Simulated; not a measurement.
Ideal-gas functions of CH2FNOSi (`O=C1N[SiH]1F`) at 800 K and 1 bar, from a frequency run at PBE0-D4/def2-TZVP.

Molar mass 91.12 g/mol, point group C1 (symmetry number 1), electronic degeneracy 1, moments of inertia 44.143, 192.426, 207.749 u Å². Harmonic wavenumbers (cm⁻¹, unscaled): 151, 274, 396, 480, 569, 671, 699, 734, 842, 946, 1115, 1177, 1898, 2259, 3541.

Use S(trans) = R[1.5 ln M + 2.5 ln T − 1.1517]; rotational temperatures θ = 24.2544 K / I; S(rot) = R[ln(√π/σ · √(T³/θAθBθC)) + 1.5]; for each mode x = 1.438777 ν̃/T, S = R[x/(eˣ − 1) − ln(1 − e⁻ˣ)] and H = RT x/(eˣ − 1); 1 cm⁻¹ = 0.0119627 kJ/mol; R = 8.31446 J/(mol·K).

By hand: the entropy, in J/(mol·K).

Translation 185.6. Rotation: θ = 0.5495, 0.126, 0.1167 K, giving 120.6. Vibration, mode by mode: 19.18, 14.28, 11.31, 9.79, 8.48, 7.24, 6.94, 6.58, 5.62, 4.83, 3.80, 3.48, 1.24, 0.74, 0.11, in all 103.6. Electronic 0.0. Sum 409.8 J/(mol·K).

By hand: H − E and G − E in kJ/mol, counted from the electronic energy.

Zero-point energy ½ × 15752 × 0.0119627 = 94.2; thermal vibration 44.1; translation, rotation and pV give 4 RT = 26.6. H − E = 164.9 kJ/mol, and G − E = 164.9 − 800 × 409.8/1000 = -162.9 kJ/mol.

Vibration gives 25 % of the entropy. The sum counts one conformer and one mirror image; others add a mixing term.

Wall-clock times of runs on this molecule (7 atoms): PBE0-D4/def2-TZVP relaxation, 26 s; PBE0-D4/def2-TZVP vibrational analysis, 85 s. They ran on 2 threads of Arm Neoverse V2. The hosts were shared with other jobs. The program was a development build.
